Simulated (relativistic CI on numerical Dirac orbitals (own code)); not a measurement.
Radial Dirac CI calculation of Fm7+: levels, rates and radial parameters.

Command:

```sh
python run_levels.py task.json out
```

Input:

```
atom Fm  Z=100  charge=7  electrons=93
nucleus A=257  rms_radius_fm=5.8852
hamiltonian dirac-coulomb  breit=on  qed=on  c_scale=1
orbitals kli  potential=per-configuration
slater_scale 1
correlation none
mixing on
configurations
  [Rn] 5f7
  [Xe] 4f14 5d10 5f9 6s2 6p4
  [Xe] 4f14 5d10 5f8 6s2 6p5
  [Rn] 5f5 6d2
  [Rn] 5f6 6d
  [Rn] 5f6 7s
  [Xe] 4f14 5d10 5f9 6s 6p5
  [Xe] 4f14 5d10 5f9 6p6
  [Xe] 4f14 5d10 5f8 6s2 6p4 7s
  [Rn] 5f5 7s2
end
```

Hardware: one thread of Neoverse-V2, on a shared host. Rates were computed among at most 500 levels.

Question: How large is the problem, and how long does it take?

Answer: 27207 determinants at the lowest M give 27207 levels; 95 SCF iterations in all; about 320 s of CPU and 2.2 GiB at the peak.
